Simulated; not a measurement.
Neutral rutherfordium, 104 electrons, occupied as [Rn] 5f12 6d2 7s2 7p2 (not the ground configuration). Calculated with a radial shooting solver on a logarithmic mesh with Libxc functionals: scalar-relativistic Kohn-Sham, PBE, spin-polarised, spherical densities, point nucleus; open shells are filled with parallel spins first (spin-orbit coupling, left out, can overturn this in heavy ions).

Normalised radial functions P(r) = r R(r), r in bohr:

r	6p down	7s down	6d down
0.0018	0.0099	0.0509	0.0001
0.002112	0.0126	0.0538	0.0001
0.002478	0.0160	0.0563	0.0002
0.002932	0.0206	0.0583	0.0003
0.00344	0.0261	0.0593	0.0004
0.00407	0.0334	0.0591	0.0006
0.004776	0.0419	0.0573	0.0009
0.005649	0.0529	0.0534	0.0014
0.00663	0.0656	0.0473	0.0021
0.007842	0.0815	0.0380	0.0033
0.009203	0.0989	0.0261	0.0049
0.0108	0.1185	0.0112	0.0072
0.01278	0.1406	-0.0073	0.0107
0.01499	0.1619	-0.0269	0.0156
0.01774	0.1821	-0.0480	0.0228
0.02081	0.1962	-0.0664	0.0322
0.02462	0.2013	-0.0807	0.0455
0.02889	0.1920	-0.0859	0.0618
0.03418	0.1621	-0.0790	0.0830
0.04011	0.1108	-0.0580	0.1064
0.04707	0.0369	-0.0231	0.1312
0.05568	-0.0591	0.0246	0.1552
0.06534	-0.1552	0.0718	0.1706
0.07729	-0.2381	0.1094	0.1715
0.0907	-0.2733	0.1190	0.1502
0.1073	-0.2390	0.0903	0.0987
0.1259	-0.1286	0.0260	0.0223
0.1489	0.0507	-0.0629	-0.0764
0.1748	0.2335	-0.1365	-0.1674
0.2051	0.3585	-0.1634	-0.2277
0.2426	0.3571	-0.1165	-0.2282
0.2847	0.2012	-0.0067	-0.1537
0.3368	-0.0839	0.1312	-0.0067
0.3953	-0.3671	0.2189	0.1612
0.4676	-0.5385	0.2067	0.3062
0.5487	-0.4871	0.0848	0.3584
0.6491	-0.1998	-0.1106	0.2900
0.7617	0.2091	-0.2779	0.1154
0.8939	0.6168	-0.3496	-0.1246
1.057	0.9163	-0.2807	-0.3869
1.241	1.0170	-0.0916	-0.5933
1.468	0.9381	0.1767	-0.7273
1.723	0.7476	0.4255	-0.7648
2.038	0.5095	0.6135	-0.7208
2.391	0.3085	0.6904	-0.6233
2.829	0.1566	0.6637	-0.4910
3.319	0.0702	0.5611	-0.3604
3.895	0.0265	0.4220	-0.2437
4.608	0.0077	0.2758	-0.1470
5.407	0.0019	0.1613	-0.0818
6.397	0.0003	0.0786	-0.0388
7.507	0.0000	0.0337	-0.0166
8.88	0.0000	0.0115	-0.0058
10.42	0.0000	0.0034	-0.0018
12.33	0.0000	0.0007	-0.0004
14.47	0.0000	0.0001	-0.0001

6p down: eigenvalue -43.980 eV, 4 radial nodes at r = 0.0504, 0.143, 0.322, 0.704 bohr, <r> = 1.39 bohr, 90 % of the charge inside 2.00 bohr. 7s down: eigenvalue -8.692 eV, 6 radial nodes at r = 0.0120, 0.0512, 0.133, 0.287, 0.592, 1.32 bohr, <r> = 2.87 bohr, 90 % of the charge inside 4.17 bohr. 6d down (empty): eigenvalue -7.305 eV, 3 radial nodes at r = 0.131, 0.339, 0.825 bohr, <r> = 2.14 bohr, 90 % of the charge inside 3.27 bohr.

Timing: the calculation behind this needed 0.4 s on one thread (processor not recorded).
